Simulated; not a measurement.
Reaction (formal exchange of groups at the Si–Cl bond): `[AlH2][SiH2]Cl` + `[SiH3]Cl` → `[AlH2][SiH2][SiH2]Cl` + HCl

Gas-phase electronic energies from the program, PBE0-D4/def2-TZVP geometries. CCSD(T)/CBS is the MP2 limit (def2-TZVPP, def2-QZVPP) plus CCSD(T) − MP2 in def2-TZVPP, frozen cores. This one scheme is used for every species. DFT in def2-TZVPP. HSE06 is defined as in plane-wave codes. Each species was taken in one conformer, which may not be the lowest. Close contacts that the SMILES don't draw, and that count in the energies: Cl···Al 2.53 Å in `[AlH2][SiH2][SiH2]Cl`.

```json
{"level": "LDA (SPW92)", "ΔE (kcal/mol)": "4.9"}
{"level": "PBE-D4", "ΔE (kcal/mol)": "7.9"}
{"level": "HSE06", "ΔE (kcal/mol)": "11.1"}
{"level": "MP2/CBS(def2)", "ΔE (kcal/mol)": "14.5"}
```

(1) What does CCSD(T)/CBS give? (An estimate is asked.)

Largest T1 diagnostic among the species: 0.012.

Results:

(1) The program gave: +13.0 kcal/mol. The listed levels differ from it by -8.1, -5.1, -1.9, 1.5 kcal/mol.

The D4 term adds −2.9 kcal/mol with B3LYP and −1.6 kcal/mol with PBE0; it sums over pairs of atoms, weighted by their polarisabilities, and B3LYP, whose exchange is more repulsive, gets the larger term. At CCSD(T), def2-SVP lies −3.0 kcal/mol from the extrapolated value and def2-TZVPP −0.7 kcal/mol.

B3LYP here is the variant with VWN-RPA as its local correlation; programs differ in this.

CCSD(T)/CBS has its own doubt, a few kJ/mol and more with outer-core shells, so smaller differences from it don't rank the levels.

Wall-clock times of runs on species here (2 to 10 atoms): CCSD(T)/def2-SVP single point (4 runs), 0.1 to 3.3 s each; PBE0-D4/def2-TZVPP single point (4 runs), 0.2 to 5.5 s each; PBE0-D4/def2-TZVP relaxation (4 runs), 0.65 to 58 s each; PBE0-D4/def2-TZVP vibrational analysis (4 runs), 1.5 s to 3.6 min each. They ran on 2 threads of Arm Neoverse V1 or Arm Neoverse V2 (where recorded). Some hosts were shared, and the program was a development build.
